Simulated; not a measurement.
Reactions of C₂H₉NSi₂ (`C[SiH2][SiH2]C=N`).

Computed with an electronic-structure code on PBE0-D4/def2-TZVP structures; ΔE is electronic, products minus reactants. CCSD(T)/CBS adds triple-zeta CCSD(T) − MP2 to the extrapolated MP2 energy (def2 sets, frozen cores). This one scheme is used for every species. DFT in def2-TZVPP. B3LYP here is the variant with VWN-RPA as its local correlation; programs differ in this. For Se, Ti outer-core shells are correlated without core-valence functions, which leaves a few kJ/mol of doubt a bond. Scalar relativity is left out up to krypton. Each species was taken in one conformer, which may not be the lowest.

| reaction | B2PLYP (kcal/mol) | ωB97X-V (kcal/mol) | MP2/CBS(def2) (kcal/mol) | B3LYP-D4 (kcal/mol) | CCSD(T)/CBS(def2) (kcal/mol) |
| --- | --- | --- | --- | --- | --- |
| `C[SiH2][SiH2]C=N` + `BOC` → `BOC[SiH2]C` + `N=C[SiH3]` | 4.6 | 5.4 | 4.5 | 5.5 | 5.2 |
| `C[SiH2][SiH2]C=N` + `OB(O)S` → `C[SiH2]SB(O)O` + `N=C[SiH3]` | -15.6 | -14.9 | -17.9 | -14.7 | -15.5 |
| `C[SiH2][SiH2]C=N` + BH₃ → `B[SiH2]C=N` + `C[SiH3]` | 4.1 | 5.1 | 5.9 | 5.1 | 5.1 |
| `C[SiH2][SiH2]C=N` + `FC1(F)C[SiH2]1` → `C[SiH2][SiH2]F` + `N=CC1(F)C[SiH2]1` | -46.9 | -44.5 | -50.1 | -45.3 | -46.9 |
| `C[SiH2][SiH2]C=N` + `ClB[SeH]` → `N=C[SiH2][SeH]` + `C[SiH2]BCl` | 8.9 | 8.8 | 8.9 | 9.2 | 8.8 |
| `C[SiH2][SiH2]C=N` + HCl → `C[SiH2][SiH2]Cl` + `C=N` | -24.6 | -24.0 | -25.0 | -23.7 | -23.9 |
| `C[SiH2][SiH2]C=N` + `[SH][Ti]([Cl])([Cl])[Cl]` → `C[SiH2][S][Ti]([Cl])([Cl])[Cl]` + `N=C[SiH3]` | -17.7 | -16.7 | -22.4 | -17.4 | -18.9 |
| `C[SiH2][SiH2]C=N` + `C#CSS` → `C#CSS[SiH2]C` + `N=C[SiH3]` | -14.0 | -12.6 | -16.5 | -13.1 | -14.0 |
| `C[SiH2][SiH2]C=N` + `O[SiH2][AlH2]` → `C[SiH2][SiH2][AlH2]` + `N=C[SiH2]O` | -7.5 | -7.2 | -8.2 | -7.0 | -7.8 |
| `C[SiH2][SiH2]C=N` + `N[SiH2]OP` → `C[SiH2]OP` + `N=C[SiH2][SiH2]N` | 4.0 | 3.9 | 4.1 | 3.7 | 4.0 |

Largest T1 diagnostic: 0.026, for `[SH][Ti]([Cl])([Cl])[Cl]`, so its coupled-cluster energy is less sure.

Wall times of runs on species here (2 to 14 atoms): PBE0-D4/def2-TZVPP single point (28 runs), 0.2 to 8.6 s each on 2 to 4 threads, plus one NVIDIA H100 GPU for 3 of the runs; PBE0-D4/def2-TZVP vibrational analysis (20 runs), 1.5 s to 7.8 min each on 2 to 4 threads, plus one NVIDIA H100 GPU for one of the runs. They ran on various AMD EPYC, Arm Neoverse and Intel Xeon processors (where recorded). Some hosts and some GPUs were shared with other jobs. The program was a development build.
